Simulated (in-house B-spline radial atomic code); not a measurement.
Configurations of Po, with energies counted from [Xe] 4f14 5d10 6s2 (6p1/2)2 (6p3/2)2. Level of theory: Dirac-Hartree-Fock, average of each configuration as written, Fermi nucleus of rms radius 5.5628 fm; calculated with an all-electron radial atomic-structure program (B-spline basis). Energies include first-order Breit, QED and recoil terms.

Occupations are held fixed; configurations that lie above the ionisation limit could autoionise.

```tsv
configuration	E - E(ref) (eV)	highest orbital	its <r> (bohr)
[Xe] 4f14 5d10 6s2 (6p1/2)1 (6p3/2)2 (8d3/2)1	9.3716	8d3/2	32.24
[Xe] 4f14 5d10 6s1 (6p1/2)1 (6p3/2)3 (7g9/2)1	23.077	7g9/2	63.5
[Xe] (4f5/2)5 (4f7/2)8 5d10 (5g7/2)1 6s2 (6p1/2)1 (6p3/2)3	192.67	5g7/2	27.5
[Kr] (4d3/2)4 (4d5/2)5 4f14 5s2 5p6 5d10 6s2 (6p1/2)2 (6p3/2)3	472.02	6p3/2	2.768
[Kr] (4d3/2)4 (4d5/2)5 4f14 5s2 5p6 5d10 (5g9/2)1 6s2 (6p3/2)4	486.93	5g9/2	27.5
[Kr] (4d3/2)3 (4d5/2)6 4f14 5s2 5p6 5d10 6s2 (6p1/2)1 (6p3/2)3 9s1	508.55	9s1/2	25.15
```

(1) Order these further configurations by energy, lowest first.
A. [Kr] (4d3/2)4 (4d5/2)5 4f14 5s2 5p6 5d10 6s2 (6p3/2)4 (6g7/2)1
B. [Xe] (4f5/2)6 (4f7/2)7 5d10 6s2 (6p1/2)1 (6p3/2)3 8s1
C. [Xe] 4f14 5d10 6s2 (6p3/2)4
D. [Xe] 4f14 (5d3/2)3 (5d5/2)6 6s2 (6p1/2)1 (6p3/2)3 (6f7/2)1
E. [Xe] (4f5/2)6 (4f7/2)7 5d10 6s2 (6p3/2)4 (6g9/2)1

(2) How far above the reference does [Xe] 4f14 5d10 6s2 (6p1/2)1 (6p3/2)3 lie?

Answers

(1) C (5.1305 eV), D (42.979 eV), B (186.02 eV), E (190.85 eV), A (487.09 eV).

(2) 2.2072 eV; its least bound orbital is 6p3/2 with <r> = 2.937 bohr.

Cost: 13 timed runs behind this needed 1.5 to 8.2 s of wall time each (median 5.5 s), on one thread (processor not recorded).
